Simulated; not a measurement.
All-electron atom: neutral protactinium in [Rn] 5f2 7s2 7d1 (not the ground configuration). All-electron calculation, scalar-relativistic Kohn-Sham, LDA (Slater exchange, Perdew-Wang correlation), spin-polarised, spherical densities, finite nucleus; open shells are filled with parallel spins first (spin-orbit coupling, left out, can overturn this in heavy ions); Fermi nuclear charge, rms radius 5.6995 fm. Program: a radial shooting solver on a logarithmic mesh with Libxc functionals.

Normalised radial functions P(r) = r R(r), r in bohr:

```
   r/bohr * 6s down, o 5f down, + 7d down (the largest magnitude, 0.841, reaches the edge; | marks zero, & curves that meet)
 0.001888                             &  *
 0.003227                             &   *
 0.005471                             &   *
 0.009277                             &  *
  0.01573                             &
  0.02667                        *    &
  0.04558                        *    |&
  0.07729                             |+o *
    0.131                             |+     &
   0.2222                   *        +|            o
   0.3767                            +| *   o
   0.6439              o              | +           *
    1.092  o *                        +
    1.851     *   o               +   |
    3.139                     o   * + |
    5.322                           o *    +
    9.023                             &         +
    15.42                             &      +
    26.15                             &+
```

6s down: eigenvalue -49.762 eV, 5 radial nodes at r = 0.0157, 0.0644, 0.166, 0.365, 0.797 bohr, <r> = 1.51 bohr, 90 % of the charge inside 2.14 bohr. 5f down (empty): eigenvalue -6.364 eV, 1 radial node at r = 0.449 bohr, <r> = 1.57 bohr, 90 % of the charge inside 2.59 bohr. 7d down (empty): eigenvalue -0.571 eV, 4 radial nodes at r = 0.157, 0.422, 1.09, 3.76 bohr, <r> = 11.5 bohr, 90 % of the charge inside 16.9 bohr.

Timing: the calculation behind this took 0.4 s of wall time on one thread (processor not recorded).
